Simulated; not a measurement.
# Energy profile

The step: C₂H₇BClN ([CH3][NH][B]([CH3])[Cl]) → CH₂BCl ([CH2][B][Cl]) + CH₅N ([CH3][NH2]) (still joined by a long B–N bond); bonds formed: N2–H5; bonds broken: C4–H5; bonds weakened to dative contacts: B1–N2 (atoms numbered as in the saddle structure below).

B1  (-0.383, 0.950, 0.366)
N2  (0.749, -0.077, 0.173)
C3  (0.514, -1.499, 0.388)
C4  (-1.048, 1.120, -0.921)
H5  (0.390, 0.637, -0.886)
Cl6  (-0.382, 1.971, 1.810)
H7  (1.628, 0.235, 0.564)
H8  (0.337, -1.724, 1.445)
H9  (1.366, -2.086, 0.038)
H10  (-0.367, -1.804, -0.178)
H11  (-1.641, 1.988, -1.182)
H12  (-1.163, 0.289, -1.618)
(Å)

Electronic energies by CCSD(T) at an estimated basis limit (MP2 extrapolated from triple and quadruple zeta, plus CCSD(T) − MP2 in triple zeta), on PBE0-D4/def2-TZVP structures; C2H7BClN, singlet; no counterpoise correction. Program: an electronic-structure code. Basis: def2-TZVPP and def2-QZVPP. Cores are frozen in the correlated methods. Extrapolation: Hartree–Fock as exp(−7.88 √X), correlation as X^−2.97.

Give the profile in kcal/mol, counted from the start structure. (To be estimated.)

By the calculation:
```json
{"point": "start structure", "kcal/mol": "0.00"}
{"point": "saddle", "kcal/mol": "79.29"}
{"point": "end structure", "kcal/mol": "45.50"}
{"point": "separated: CH2BCl (linked as [CH2][B][Cl]; B1, C4, Cl6, H11, H12; singlet) + CH5N (linked as [CH3][NH2]; N2, C3, H5, H7, H8, H9, H10; singlet)", "kcal/mol": "86.89"}
```

No T1 diagnostic of these runs exceeds 0.013.

For scale, one of the runs: CCSD(T)/def2-TZVPP, 264 basis functions, launched by `dft run in.yaml --threads 8 --pin off --events-out ev --progress --plain --max-ram 19148MiB`. Time: 26 s of wall clock on 8 CPU threads of an Intel Xeon 6975P-C; the host was shared. Peak host memory: 7.1 GiB.
